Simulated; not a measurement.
Results of a calculation; reference values are marked as such.
V3+, configuration [Ar] 3d2.

Code: a radial shooting solver on a logarithmic mesh with Libxc functionals. Model: scalar-relativistic Kohn-Sham, HCTH/407, spin-polarised, spherical densities, finite nucleus; open shells are filled with parallel spins first; Fermi nuclear charge, rms radius 3.6002 fm.

Energy parts (hartree):
part                       energy
total                  -947.67343
kinetic                 956.28325
electron-nucleus      -2230.59841
Hartree                 371.50457
exchange-correlation    -44.86284

Orbitals (lengths in bohr, moments of r in powers of bohr; <r^-3> diverges for s and p1/2; r(max) is where P^2 peaks):
orbital,occ.,eigenvalue (hartree),<r^-3>,<r^4>,<1/r>,r(max)
1s down,1,-198.3147,-,0.00009097,22.82,0.04354
1s up,1,-198.3145,-,0.00009097,22.82,0.04354
2s up,1,-23.50884,-,0.02213,4.800,0.2556
2s down,1,-23.47426,-,0.02196,4.808,0.2555
2p up,3,-19.87306,310.9,0.01752,4.703,0.2080
2p down,3,-19.84681,311.7,0.01736,4.710,0.2079
3s up,1,-3.88318,-,1.596,1.506,0.8154
3s down,1,-3.78526,-,1.637,1.499,0.8162
3p up,3,-2.90768,38.42,2.189,1.384,0.8371
3p down,3,-2.81206,37.73,2.312,1.374,0.8386
3d up,2,-1.41118,3.346,5.650,1.109,0.8469

The highest occupied level is 3d up at -38.400 eV. Spin moment in Bohr magnetons: 2. The density falls to 0.001 e/bohr^3 at r = 2.75 bohr. Summed over all electrons, <r^2> = 12.97 bohr^2, which gives a Langevin (diamagnetic) susceptibility term of -10.3 x 10^-6 cm^3/mol. For comparison, the ionisation energy in NIST's Atomic Spectra Database is 46.709 eV (measured). In exact Kohn-Sham theory the highest level is minus the ionisation energy, but local and semilocal functionals leave it too shallow, through self-interaction and a potential that decays too fast; potentials with the right tail come closer. The spin density at the nucleus is -0.537 e/bohr^3 (1s -0.014, 2s -1.197, 3s 0.675). The electron density at the nucleus is 9909 e/bohr^3 (large components only).

Empty levels of this run are not shown, since the potential may be unsettled where no density lies.

The run behind this took 0.27 s (wall time) on one thread (processor not recorded).
